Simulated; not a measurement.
All-electron atom: Fr14+ in [Kr] 4d10 4f14 5s1 5p6 5d6 (not the ground configuration). Method: Dirac Kohn-Sham, PBE, spin-unpolarised, spherical densities, finite nucleus; open shells fill j = l - 1/2 first; Fermi nuclear charge, rms radius 5.6951 fm; computed with a radial shooting solver on a logarithmic mesh with Libxc functionals.

Unscreened Slater integrals over Kohn-Sham orbitals (hartree). Large and small components are both included.

| integral | value |
|---|---|
| F0(5d5/2,5d5/2) | 0.96508 |
| F2(5d5/2,5d5/2) | 0.51731 |
| F4(5d5/2,5d5/2) | 0.35549 |
| F0(5d5/2,5d3/2) | 0.97561 |
| F2(5d5/2,5d3/2) | 0.52235 |
| G2(5d5/2,5d3/2) | 0.52112 |
| G4(5d5/2,5d3/2) | 0.35812 |
| F0(5d5/2,5p3/2) | 1.0181 |
| F2(5d5/2,5p3/2) | 0.54081 |
| G1(5d5/2,5p3/2) | 0.67899 |
| G3(5d5/2,5p3/2) | 0.43141 |
| F0(5d5/2,5p1/2) | 1.0516 |
| G3(5d5/2,5p1/2) | 0.40426 |
| F0(5d3/2,5d3/2) | 0.98666 |
| F2(5d3/2,5d3/2) | 0.52839 |
| F0(5d3/2,5p3/2) | 1.0312 |
| F2(5d3/2,5p3/2) | 0.55053 |
| G1(5d3/2,5p3/2) | 0.69644 |
| G3(5d3/2,5p3/2) | 0.44277 |
| F0(5d3/2,5p1/2) | 1.0667 |
| G1(5d3/2,5p1/2) | 0.66703 |
| F0(5p3/2,5p3/2) | 1.0843 |
| F2(5p3/2,5p3/2) | 0.58828 |
| F0(5p3/2,5p1/2) | 1.1278 |
| G2(5p3/2,5p1/2) | 0.58708 |
| F0(5p1/2,5p1/2) | 1.1803 |

Timing: the run behind this took 0.21 s (wall time) on one thread (processor not recorded).
